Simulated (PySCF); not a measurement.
Isomers of C6H12O2Si, mass 144.061 u with the commonest isotopes. Method used: PBE0/pcSseg-1 in PySCF (dipole) on a GFN2-xTB geometry, gas phase. One conformer each, none proved a minimum here; rigid rotors.

Problem. Order these by dipole moment, smallest first.
A. `[CH3:1][C@H:2]1[CH2:3][Si@@:4]([CH3:5])([C:6](=[O:7])[OH:8])[CH2:9]1` with C3–Si4–C6–O7 -136°, Si4–C6–O8–H -179°
B. `[CH3:1][O:2][C:3](=[O:4])/[CH:5]=[CH:6]\[SiH:7]([CH3:8])[CH3:9]` with C1–O2–C3–O4 1°, O2–C3–C5–C6 177°, C5–C6–Si7–C8 -172°
C. `[OH:1][SiH2:2][O:3][CH2:4]/[CH:5]=[CH:6]\[CH:7]1[CH2:8][CH2:9]1` with H–O1–Si2–O3 13°, O1–Si2–O3–C4 180°, Si2–O3–C4–C5 -166°, O3–C4–C5–C6 -160°, C5–C6–C7–C8 144°
D. `[CH2:1]=[C:2]([CH3:3])[O:4][C@@H:5]1[SiH2:6][C@H:7]1[O:8][CH3:9]` with C1–C2–O4–C5 1°, C2–O4–C5–Si6 149°, Si6–C7–O8–C9 -84°
E. `[CH3:1][C:2](=[O:3])[C@@H:4]1[CH2:5][O:6][CH2:7][CH2:8][SiH2:9]1` with C1–C2–C4–C5 -152°, C2–C4–C5–O6 -176°, C4–C5–O6–C7 74°, C5–O6–C7–C8 -73°, O6–C7–C8–Si9 57°

Solution. A (1.40 D), D (1.66 D), B (1.81 D), C (2.37 D), E (2.77 D).

Problem. Order these by rotational constant B, largest first.
A. `[OH:1][SiH2:2][O:3][CH2:4]/[CH:5]=[CH:6]\[CH:7]1[CH2:8][CH2:9]1` with H–O1–Si2–O3 13°, O1–Si2–O3–C4 180°, Si2–O3–C4–C5 -166°, O3–C4–C5–C6 -160°, C5–C6–C7–C8 144°
B. `[CH3:1][O:2][C:3](=[O:4])/[CH:5]=[CH:6]\[SiH:7]([CH3:8])[CH3:9]` with C1–O2–C3–O4 1°, O2–C3–C5–C6 177°, C5–C6–Si7–C8 -172°
C. `[CH3:1][C@H:2]1[CH2:3][Si@@:4]([CH3:5])([C:6](=[O:7])[OH:8])[CH2:9]1` with C3–Si4–C6–O7 -136°, Si4–C6–O8–H -179°
D. `[CH2:1]=[C:2]([CH3:3])[O:4][C@@H:5]1[SiH2:6][C@H:7]1[O:8][CH3:9]` with C1–C2–O4–C5 1°, C2–O4–C5–Si6 149°, Si6–C7–O8–C9 -84°
E. `[CH3:1][C:2](=[O:3])[O:4][SiH2:5][CH2:6][CH:7]1[CH2:8][CH2:9]1` with C1–C2–O4–Si5 -179°, C2–O4–Si5–C6 -179°, O4–Si5–C6–C7 -178°, Si5–C6–C7–C8 83°
F. `[CH3:1][C:2](=[O:3])[C@@H:4]1[CH2:5][O:6][CH2:7][CH2:8][SiH2:9]1` with C1–C2–C4–C5 -152°, C2–C4–C5–O6 -176°, C4–C5–O6–C7 74°, C5–O6–C7–C8 -73°, O6–C7–C8–Si9 57°
G. `[CH3:1][C@@H:2]1[CH2:3][C@@:4]([CH3:5])([C:6](=[O:7])[OH:8])[SiH2:9]1` with C3–C4–C6–O7 -151°, C4–C6–O8–H 177°, C1–C2–C3–C4 -135°, C2–C3–C4–C5 133°, C3–C4–Si9–C2 -9°, C1–C2–Si9–C4 129°

Solution. C (1085 MHz), G (1018 MHz), F (976.8 MHz), D (846.6 MHz), B (704.0 MHz), E (515.9 MHz), A (401.3 MHz).

Problem. Order these by rotational constant A, smallest first.
A. `[CH3:1][C:2](=[O:3])[C@@H:4]1[CH2:5][O:6][CH2:7][CH2:8][SiH2:9]1` with C1–C2–C4–C5 -152°, C2–C4–C5–O6 -176°, C4–C5–O6–C7 74°, C5–O6–C7–C8 -73°, O6–C7–C8–Si9 57°
B. `[CH3:1][C:2](=[O:3])[O:4][SiH2:5][CH2:6][CH:7]1[CH2:8][CH2:9]1` with C1–C2–O4–Si5 -179°, C2–O4–Si5–C6 -179°, O4–Si5–C6–C7 -178°, Si5–C6–C7–C8 83°
C. `[CH2:1]=[C:2]([CH3:3])[O:4][C@@H:5]1[SiH2:6][C@H:7]1[O:8][CH3:9]` with C1–C2–O4–C5 1°, C2–O4–C5–Si6 149°, Si6–C7–O8–C9 -84°
D. `[CH3:1][C@H:2]1[CH2:3][Si@@:4]([CH3:5])([C:6](=[O:7])[OH:8])[CH2:9]1` with C3–Si4–C6–O7 -136°, Si4–C6–O8–H -179°
E. `[OH:1][SiH2:2][O:3][CH2:4]/[CH:5]=[CH:6]\[CH:7]1[CH2:8][CH2:9]1` with H–O1–Si2–O3 13°, O1–Si2–O3–C4 180°, Si2–O3–C4–C5 -166°, O3–C4–C5–C6 -160°, C5–C6–C7–C8 144°
F. `[CH3:1][O:2][C:3](=[O:4])/[CH:5]=[CH:6]\[SiH:7]([CH3:8])[CH3:9]` with C1–O2–C3–O4 1°, O2–C3–C5–C6 177°, C5–C6–Si7–C8 -172°

Solution. D (1887 MHz), C (2236 MHz), A (2419 MHz), F (3141 MHz), B (4754 MHz), E (5747 MHz).

```json
{"SMILES": "O[SiH2]OC/C=C\\C1CC1", "point group": "C1", "Ia (u·Å²)": "87.94", "Ib (u·Å²)": "1259.25", "Ic (u·Å²)": "1286.11", "κ": "-1.00", "μa (D)": "2.35", "μb (D)": "0.24", "μc (D)": "0.22"}
{"SMILES": "C=C(C)O[C@@H]1[SiH2][C@H]1OC", "point group": "C1", "Ia (u·Å²)": "226.05", "Ib (u·Å²)": "596.94", "Ic (u·Å²)": "769.08", "κ": "-0.76", "μa (D)": "1.18", "μb (D)": "0.33", "μc (D)": "1.12"}
{"SMILES": "C[C@H]1C[Si@@](C)(C(=O)O)C1", "point group": "near Cs", "Ia (u·Å²)": "267.76", "Ib (u·Å²)": "465.94", "Ic (u·Å²)": "633.07", "κ": "-0.47", "μa (D)": "1.40", "μb (D)": "0.06", "μc (D)": "0.00"}
{"SMILES": "COC(=O)/C=C\\[SiH](C)C", "point group": "C1", "Ia (u·Å²)": "160.90", "Ib (u·Å²)": "717.87", "Ic (u·Å²)": "803.46", "κ": "-0.94", "μa (D)": "1.55", "μb (D)": "0.69", "μc (D)": "0.63"}
{"SMILES": "CC(=O)[C@@H]1COCC[SiH2]1", "point group": "C1", "Ia (u·Å²)": "208.94", "Ib (u·Å²)": "517.38", "Ic (u·Å²)": "626.98", "κ": "-0.79", "μa (D)": "0.97", "μb (D)": "2.09", "μc (D)": "1.54"}
{"SMILES": "CC(=O)O[SiH2]CC1CC1", "point group": "C1", "Ia (u·Å²)": "106.32", "Ib (u·Å²)": "979.63", "Ic (u·Å²)": "1035.34", "κ": "-0.99", "μa (D)": "1.09", "μb (D)": "2.13", "μc (D)": "0.06"}
{"SMILES": "C[C@@H]1C[C@@](C)(C(=O)O)[SiH2]1", "point group": "C1", "Ia (u·Å²)": "223.49", "Ib (u·Å²)": "496.48", "Ic (u·Å²)": "538.28", "κ": "-0.88", "μa (D)": "2.14", "μb (D)": "0.77", "μc (D)": "0.15"}
```

Timing: 7 timed runs behind this (PBE0/pcSseg-1 NMR shielding; inputs of 21 atoms) took 54 s to 2.5 min of wall time each (median 73 s), on one thread of various Arm Neoverse and Intel Xeon processors (where recorded). Some hosts were shared with other jobs, which can slow a run.
